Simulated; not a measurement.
The same group exchange along the group O, S, Se.

Program: an electronic-structure code. Geometries: PBE0-D4/def2-TZVP. ΔE: electronic, gas phase. CCSD(T)/CBS adds triple-zeta CCSD(T) − MP2 to the extrapolated MP2 energy (def2 sets, frozen cores). This one scheme is used for every species. Functionals use def2-TZVPP. For Se outer-core shells are correlated without core-valence functions, which leaves a few kJ/mol of doubt a bond. Scalar relativity is left out up to krypton. One conformer a species, not always the lowest.

```csv
reaction,PBE-D4 (kJ/mol),PBE0-D4 (kJ/mol),ωB97M-V (kJ/mol),CCSD(T)/CBS(def2) (kJ/mol)
`OO` + `[CH3][Zn][F]` → `O[CH2][Zn][F]` + H₂O,-201,-210,-208,-218
`SS` + `[CH3][Zn][F]` → `[F][Zn][CH2]S` + H₂S,29,27,25,22
`[SeH][SeH]` + `[CH3][Zn][F]` → `[F][Zn][CH2][SeH]` + H₂Se,64,61,57,52
```

Largest T1 diagnostic: 0.016, for `O[CH2][Zn][F]`.

Wall-clock times of runs on species here: PBE0-D4/def2-TZVP vibrational analysis (10 runs), 0.8 s to 2.5 min each. They ran on 2 to 4 threads of various AMD EPYC, Arm Neoverse and Intel Xeon processors (where recorded). Some shared hosts; development build.
